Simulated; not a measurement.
Reactions of C2H7NTe, SMILES `CNC[TeH]`.

Gas-phase electronic energies from the program, PBE0-D4/def2-TZVP geometries. CBS: MP2 limit from def2 TZ/QZ plus the TZ coupled-cluster correction, frozen cores. This one scheme is used for every species. Functionals use def2-TZVPP. B3LYP here is the variant with VWN-RPA as its local correlation; programs differ in this. Triplets are unrestricted, without spin–orbit coupling. Elements past krypton have def2 core potentials. For Te outer-core shells are correlated without core-valence functions, which leaves a few kJ/mol of doubt a bond. One conformer a species, not always the lowest.

```csv
reaction,PBE0-D4 (kcal/mol),HF/CBS(def2) (kcal/mol),B3LYP-D4 (kcal/mol),ωB97M-V (kcal/mol),CCSD(T)/CBS(def2) (kcal/mol)
`CNC[TeH]` + CH₃OH → `OC[TeH]` + `CNC`,-1.5,-0.4,-1.4,-1.1,-0.5
`CNC[TeH]` + `C=CC` → `C=C(C)[TeH]` + `CNC`,-1.3,0.2,-1.2,-1.0,-1.3
`CNC[TeH]` + `NB(F)S` → `CNB(F)S` + `NC[TeH]`,1.7,1.6,1.6,1.9,1.9
`CNC[TeH]` → `[CH2]` (triplet) + `NC[TeH]`,97.5,63.4,96.6,98.6,98.1
`CNC[TeH]` + `COB(N)F` → `NB(F)[TeH]` + `CNCOC`,19.8,24.0,21.6,20.9,22.1
`CNC[TeH]` + `C=C(S)Cl` → `C=C(Cl)[TeH]` + `CNCS`,2.3,0.9,2.2,1.8,1.6
```

Largest T1 diagnostic: 0.012, for `NB(F)S`.

Wall-clock times of runs on species here (3 to 14 atoms): PBE0-D4/def2-TZVPP single point (16 runs), 0.5 to 4.3 s each; PBE0-D4/def2-TZVP vibrational analysis (12 runs), 1.9 s to 2.6 min each. They ran on 2 to 4 threads of various AMD EPYC, Arm Neoverse and Intel Xeon processors (where recorded). Some hosts were shared, so the times are rough. The program was a development build.
